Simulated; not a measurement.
Reaction (silylene formation by 1,1-elimination): `CO[SiH](Cl)Cl` → `CO[Si]Cl` + HCl

Program: an electronic-structure code. Geometries: PBE0-D4/def2-TZVP. ΔE: electronic, gas phase. CBS: MP2 limit from def2 TZ/QZ plus the TZ coupled-cluster correction, frozen cores. This one scheme is used for every species. DFT in def2-TZVPP. HSE06 is defined as in plane-wave codes. One conformer a species, not always the lowest.

```tsv
level	ΔE (kJ/mol)
r2SCAN-D4	250.7
HSE06-D4	242.0
revPBE	201.1
PBE0	235.2
CAM-B3LYP	228.4
RPA@PBE/def2-TZVPP	214.5
MP2/def2-TZVPP	249.8
SCS-MP2/def2-QZVPP	246.2
```

Q: What does CCSD(T)/CBS give? (Best estimate.)

A: the program gave: +239.3 kJ/mol. The listed levels differ from it by 11.4, 2.7, -38.2, -4.1, -10.9, -24.8, 10.5, 6.9 kJ/mol.

Q: What do rigid-rotor, harmonic-oscillator terms from PBE0-D4/def2-TZVP frequencies (298.15 K, 1 bar) make of the CCSD(T)/CBS value? (An estimate is asked.)

A: Computed: ΔZPE = -11.9 kJ/mol, ΔH = +232.0 kJ/mol, ΔS = 147 J/(mol·K), ΔG = +188.1 kJ/mol.

Largest T1 diagnostic among the species: 0.014.

From r2SCAN to r2SCAN0 (25 % exact exchange), in def2-TZVPP and without D4, ΔE moves by +8.1 kJ/mol. Leaving LDA and LC-ωPBE aside and taking each functional with its dispersion term where it has one, the values, not all of them listed here, spread over 52.8 kJ/mol, from BLYP-D4 to r2SCAN0-D4. LDA lies +27.3 kJ/mol from PBE without D4. The D4 term adds +13.2 kJ/mol with B3LYP and +7.1 kJ/mol with PBE0; it sums over pairs of atoms, weighted by their polarisabilities, and B3LYP, whose exchange is more repulsive, gets the larger term.

B3LYP here is the variant with VWN-RPA as its local correlation; programs differ in this.

CCSD(T)/CBS has its own doubt, a few kJ/mol and more with outer-core shells, so smaller differences from it don't rank the levels.

Wall times of runs on species here (2 to 9 atoms): CCSD(T)/def2-QZVPP single point, 0.95 s on 2 threads; HSE06-D4/def2-TZVPP single point, 3 s on 2 threads; MP2/def2-QZVPP single point (2 runs), 15 to 18 s each on 2 to 4 threads; PBE0-D4/def2-TZVP vibrational analysis (3 runs), 1.5 s to 2.3 min each on 2 to 4 threads. The processor was Arm Neoverse V1 (where recorded). Some hosts were shared with other jobs. The program was a development build.
